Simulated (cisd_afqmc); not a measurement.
Input (AFQMC/CISD/cc-pVTZ; cisd_afqmc is a phaseless AFQMC code with CISD trial states that reads the integrals written by the unnamed code):

Unnamed-code input:
```python
import cisd_afqmc

open("ham.yaml", "w").write("""\
crystal:
  periodic: [false, false, false]
  atoms:
    - {symbol: C, position_ang: [-0.04568834, -0.00554301, 0.64908243]}
    - {symbol: F, position_ang: [-0.00718815, 0.00523934, -0.68191771]}
    - {symbol: H, position_ang: [0.15921238, 0.95675193, 1.12889424]}
    - {symbol: H, position_ang: [0.17961105, -0.97064790, 1.11387054]}
basis:
  gaussian:
    orbitals: cc-pVTZ
magnetization: {spin_polarized: true, initial_magnetization: 1}
correlation: {method: ccsd, electrons: outside_noble_gas, hamiltonian_folder: ham}
""")
rep = cisd_afqmc.dft("ham.yaml")
e_ccsd = rep["correlation"]["coupled_cluster"]["energy"]["hartree"]
out = cisd_afqmc.run("ham", e_ccsd, trial="CISD", walkers=2000, populations=1, threads=12, dt=0.005, steps=40, early=24, settle=10, least=100,
    cut=5e-5, rank_cut=2e-4, target=0.0004, seconds=1000, seed=4, memory=62639, gpu=True)
```

Output:

```
orbitals 86, occupied [7, 6], factors 442 of 518, rank of the doubles 437 of 1033
E(HF) = -138.460576
E(CCSD) on the cut factors = -138.874490, shift to the whole factors -0.000010
Energy of the trial state on the determinant = -138.874481
  tau behind 7.2 of longer steps, mean of the populations' last blocks
   2.0  -138.88732
   4.0  -138.88699
   6.0  -138.88853
   8.0  -138.88670
  10.0  -138.88744
  12.0  -138.88743
  14.0  -138.88709
  16.0  -138.88746
  18.0  -138.88770
  20.0  -138.88734
  22.0  -138.88845
blocks 100 (0 outliers left out), error by blocks joined: 1: 0.00012, 2: 0.00014, 4: 0.00016, 8: 0.00016
E(AFQMC/CISD) = -138.88751 +/- 0.00016
```
